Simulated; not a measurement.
The gradient vanishes at this geometry of Li2O4 (point group C2v).

```xyz
6

Li    -1.4387    -0.8310     0.0000
O      0.2344    -1.2591     0.0000
O      1.5440    -1.2290     0.0000
Li     0.9269     0.5354     0.0000
O     -0.2931     1.9516     0.0000
O     -0.9735     0.8322     0.0000
```
Charge 0, spin multiplicity 1.

### Question
A frequency calculation with PBE0-D3(BJ)/def2-TZVP, restricted as run follows. What does it show?

### Answer
Saddle of order 3, 558i, 134i, 72i cm⁻¹. Vibrational wavenumbers (cm⁻¹): 558i, 134i, 72i, 200, 325, 339, 447, 525, 579, 606, 1176, 1317. The lowest imaginary mode moves mainly Li4. Stepping along it and relaxing lowers the energy by 37.7 kcal/mol: the atoms rearrange to a network that is three-dimensional, 10 bonds (2 Li with 4 neighbours, 4 O with 3 neighbours), and the point group is then D2h (minimum). The finite-difference Hessian keeps the D3 coordination weights fixed. The multiplicity was held at 1; other spin states were not compared, and one may lie lower.
